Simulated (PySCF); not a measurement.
**Core-level binding energies of C2H10B4Si**

C2H10B4Si.
Geometry (PBE0-D3(BJ)/def2-SVP, Å), atoms numbered from 1 in this order:
```xyz
17
C2H10B4Si angstrom
C     -0.4105   -1.1316   -0.6540
B     -0.6659    0.0796    0.2455
B      1.4718    0.2727   -1.4952
B      0.6379    1.2035   -0.2263
B      1.0198   -0.4639    0.0657
C      0.6884   -1.0336   -1.5469
H     -0.8286   -2.1178   -0.4319
Si    -1.8361    0.1795    1.8740
H     -2.5374    1.5006    1.9626
H     -1.0605    0.0003    3.1424
H     -2.8860   -0.8892    1.8373
H      2.5489    0.5200   -1.9593
H      0.9864    2.2071    0.3257
H      1.7285   -0.9686    0.8867
H      1.1004   -1.9462   -1.9878
H     -0.6982    1.2264   -0.4165
H      0.7125    1.3606   -1.5615
```

Method: delta-SCF UKS SCAN, pcX-2 on the ionised atom, pcseg-1 elsewhere, spin-free X2C in PySCF. These are vertical core ionisation energies against the vacuum level, from separate self-consistent calculations with and without the core hole.

Q: List the computed XPS lines with their assignment.

A: 
```
atom(s)         bonded to     level  binding energy (eV)  2p1/2 (eV)  above the level's lowest (eV)  count
     C1      C, H and 2 B      C 1s               290.91           –                           0.00      1
     B2  C, H, 2 B and Si      B 1s               195.07           –                           0.00      1
     B3    C, 2 H and 2 B      B 1s               195.30           –                          +0.23      1
     B4       3 H and 3 B      B 1s               196.00           –                          +0.93      1
     B5    2 C, H and 3 B      B 1s               195.57           –                          +0.50      1
     C6      C, H and 2 B      C 1s               290.93           –                          +0.02      1
    Si8         3 H and B  Si 2p3/2               106.17      106.79                           0.00      1
    Si8         3 H and B     Si 1s              1845.90           –                           0.00      1
```

The listed B 1s values span 0.93 eV, from B2 (bonded to C, H, 2 B and Si) to B4 (bonded to 3 H and 3 B). The widest gap between neighbouring values is 0.43 eV, between 195.57 and 196.00 eV.

The 2 C 1s values lie within 0.02 eV of each other; Gaussian lines of 0.5 eV full width would blend them into one maximum.

Q: Which photon energy gives electrons from C 1s of C6 a kinetic energy of 100 eV, and what is their de Broglie wavelength?

A: hν = 290.93 + 100 = 390.93 eV, recoil neglected; λ = 12.264 Å/√(E/eV) = 1.23 Å.

For 2p shells one spin-free hole was relaxed; a mean-field spin–orbit operator and the ground-state splitting of the three 2p orbitals were then diagonalised within the shell. The shell's mean is (2 × 2p3/2 + 2p1/2)/3, and the degeneracies 2j + 1 give areas of 2:1. 2p1/2 minus 2p3/2 (ligand field included): Si 0.62 eV. Geometry: PBE0-D3(BJ)/def2-SVP, one conformer, isolated molecule.

The run took 87 s of wall time on Arm Neoverse V1, one thread, no GPU (shared host), and the process peaked at 0.78 GiB of memory.
